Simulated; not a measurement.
Reactions of C3H8O2, SMILES `COCOC`.

Gas-phase electronic energies from the program, PBE0-D4/def2-TZVP geometries. CCSD(T)/CBS is the MP2 limit (def2-TZVPP, def2-QZVPP) plus CCSD(T) − MP2 in def2-TZVPP, frozen cores. This one scheme is used for every species, atoms too. DFT in def2-TZVPP. Open shells (•) are unrestricted, without spin–orbit coupling. Spin–orbit coupling would lower the free atoms: a little for C, O. def2 core potentials past Kr. For Br, Ge, Hf, I outer-core shells are correlated without core-valence functions, so the limit isn't a true one: a few kJ/mol of doubt a bond, and 10 to 20 or more in all where bonds break to atoms. Scalar relativity is left out up to krypton. Each species was taken in one conformer, which may not be the lowest.

```
                                                                reaction  CCSD(T)/CBS(def2) (kJ/mol)
                  `COCOC` + `[AlH2][GeH3]` → `[CH3][AlH][GeH3]` + `COCO`                         -89
                                          `COCOC` → `[CH2]OC`• + `C[O]`•                         401
                                       `COCOC` + CH₃SH → `COCSC` + CH₃OH                          -9
                                    `COCOC` → `[CH2]` (triplet) + `COCO`                         393
                              `COCOC` + `[SiH3]S` → `COCS[SiH3]` + CH₃OH                           1
                                 `COCOC` + silanol → `CO[SiH3]` + `COCO`                           ?
                                           `COCOC` + HI → `COCI` + CH₃OH                           ?
`COCOC` + `[OH][Hf]([F])([SH])[Cl]` → `C[S][Hf]([OH])([F])[Cl]` + `COCO`                           ?
                             `COCOC` + `C=C(O)Br` → `C=C(Br)OC` + `COCO`                          -3
                                            `COCOC` → 3 C• + 8 H• + 2 O•                        4979
```

(1) Fill in the missing values. (An estimate is asked.)

Largest T1 diagnostic: 0.019, for `C[O]`•.

Answers

(1) Computed: `COCOC` + silanol → `CO[SiH3]` + `COCO`: +13.0 kJ/mol; `COCOC` + HI → `COCI` + CH₃OH: -7.8 kJ/mol; `COCOC` + `[OH][Hf]([F])([SH])[Cl]` → `C[S][Hf]([OH])([F])[Cl]` + `COCO`: -20.7 kJ/mol.

Wall times of runs on species here (2 to 13 atoms): PBE0-D4/def2-TZVPP single point (20 runs), 0.35 to 3.7 s each on 2 to 4 threads, plus one NVIDIA H100 GPU for one of the runs; PBE0-D4/def2-TZVP relaxation (20 runs), 2 to 80 s each on 2 to 4 threads, plus one NVIDIA H100 GPU for one of the runs; MP2/def2-QZVPP single point (15 runs), 3.3 to 31 s each on 2 to 4 threads, plus one NVIDIA H100 GPU for one of the runs; PBE0-D4/def2-TZVP vibrational analysis (16 runs), 1.9 s to 3.2 min each on 2 to 4 threads. They ran on various AMD EPYC, Arm Neoverse and Intel Xeon processors (where recorded). Some hosts and some GPUs were shared, so the times are rough. The program was a development build.
